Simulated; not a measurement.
Program: an electronic-structure code.

The input (input.yaml):

```yaml
crystal:
  periodic: [false, false, false]
  atoms:
    - { symbol: F, position_ang: [-1.39507, -1.138925, -0.341943] }
    - { symbol: Si, position_ang: [-0.092499, -0.308945, -0.612476] }
    - { symbol: O, position_ang: [-0.105113, 1.230848, -0.116351] }
    - { symbol: P, position_ang: [1.078985, 0.551254, 0.969187] }
    - { symbol: H, position_ang: [0.347235, -0.597947, -1.968644] }
    - { symbol: H, position_ang: [0.208663, 0.199714, 2.024127] }
magnetization:
  spin_polarized: true
  initial_magnetization: 1
basis:
  gaussian: { orbitals: def2-mTZVP }
hamiltonian:
  xc: hf
neb:
  order_check: false
  images: 5
  f_tol: 0.05
  max_iterations: 8
  spring: 50.0
  final_atoms:
    - { symbol: F, position_ang: [-1.69062268, -1.4883856, 0.1253636] }
    - { symbol: Si, position_ang: [-1.09091818, -0.24743149, -0.69208795] }
    - { symbol: O, position_ang: [-0.04777205, 0.38233286, 0.75919564] }
    - { symbol: P, position_ang: [1.16986942, -0.55572398, -0.17282053] }
    - { symbol: H, position_ang: [1.59126858, 0.5387872, -0.95778903] }
    - { symbol: H, position_ang: [0.1103759, 1.30642, 0.89203827] }
  initial_path:
    images:
      - { positions_ang: [[-1.39507, -1.138925, -0.341943], [-0.092499, -0.308945, -0.612476], [-0.105113, 1.230848, -0.116351], [1.078985, 0.551254, 0.969187], [0.347235, -0.597947, -1.968644], [0.208663, 0.199714, 2.024127]] }
      - { positions_ang: [[-1.35551256, -1.19776751, -0.29404856], [-0.23377974, -0.22006691, -0.68735133], [-0.07425308, 1.1422513, 0.01386093], [1.14196973, 0.47476056, 1.00427596], [0.39841837, -0.57471429, -1.92086416], [0.16535828, 0.31153585, 1.83802716]] }
      - { positions_ang: [[-1.31595511, -1.25661001, -0.24615412], [-0.37506049, -0.13118881, -0.76222665], [-0.04339317, 1.0536546, 0.14407285], [1.20495447, 0.39826712, 1.03936492], [0.44960175, -0.55148159, -1.87308432], [0.12205355, 0.4233577, 1.65192732]] }
      - { positions_ang: [[-1.27639767, -1.31545252, -0.19825968], [-0.51634123, -0.04231072, -0.83710198], [-0.01253325, 0.96505789, 0.27428478], [1.2679392, 0.32177369, 1.07445388], [0.50078512, -0.52824888, -1.82530448], [0.07874883, 0.53517954, 1.46582748]] }
      - { positions_ang: [[-1.41447267, -1.37309688, -0.09038525], [-0.70786688, -0.11068431, -0.78876397], [-0.02427952, 0.77081622, 0.43592173], [1.23524927, 0.02927447, 0.65869574], [0.86427961, -0.17257019, -1.53613266], [0.08929119, 0.79225969, 1.27456441]] }
      - { positions_ang: [[-1.55254768, -1.43074124, 0.01748917], [-0.89939253, -0.1790579, -0.74042596], [-0.03602578, 0.57657454, 0.59755869], [1.20255935, -0.26322476, 0.24293761], [1.22777409, 0.18310851, -1.24696085], [0.09983354, 1.04933984, 1.08330134]] }
      - { positions_ang: [[-1.69062268, -1.4883856, 0.1253636], [-1.09091818, -0.24743149, -0.69208795], [-0.04777205, 0.38233286, 0.75919564], [1.16986942, -0.55572398, -0.17282053], [1.59126858, 0.5387872, -0.95778903], [0.1103759, 1.30642, 0.89203827]] }
```

Run as:

```bash
$ dft run input.yaml --threads 2 --pin off --max-ram 3072MiB --backend cpu --events-out ev --progress --plain --runs-dir out
```

Task: What does the program answer?

Result: The input was rejected before any iteration.

```
Error: a molecule whose nuclei and cores have a total charge of 48 cannot have a net charge of 0 together with 1 unpaired electrons
```

The run behind this (6 atoms in its input) lasted 0.03 s of wall time on 2 threads of Intel Xeon Platinum 8488C (Sapphire Rapids), with a peak memory of 0.052 GiB. The host was shared with other jobs. The program was a development build.
